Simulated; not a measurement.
The radium ion Ra2+, configuration [Rn] (the NIST ground configuration).

Method: scalar-relativistic Kohn-Sham, PBE, spin-polarised, spherical densities, finite nucleus; Fermi nuclear charge, rms radius 5.7211 fm; computed with a radial shooting solver on a logarithmic mesh with Libxc functionals.

Energy parts (eV):
total: -679260.86
kinetic: 784426.30
electron-nucleus: -1706574.92
Hartree: 254747.29
exchange-correlation: -11859.53

Orbitals (lengths in bohr, moments of r in powers of bohr):
orbital,occ.,eigenvalue (eV),<r>
1s,2,-104132.6,0.01457
2s,2,-19149.77,0.06121
2p,6,-16146.39,0.05640
3s,2,-4759.847,0.1579
3p,6,-3915.593,0.1611
3d,10,-3130.363,0.1463
4s,2,-1177.124,0.3439
4p,6,-900.7316,0.3687
4d,10,-604.8177,0.3842
4f,14,-284.9997,0.3877
5s,2,-254.5948,0.7318
5p,6,-172.0604,0.8254
5d,10,-81.6101,0.9953
6s,2,-47.1927,1.670
6p,6,-28.6637,2.060

The highest occupied level is 6p at -28.664 eV. The electron density at the nucleus is 4.848e+06 e/bohr^3 (large components only). Summed over all electrons, <r^2> = 57.79 bohr^2, which gives a Langevin (diamagnetic) susceptibility term of -45.8 x 10^-6 cm^3/mol.

The calculation behind this took 0.31 s on one thread (processor not recorded).
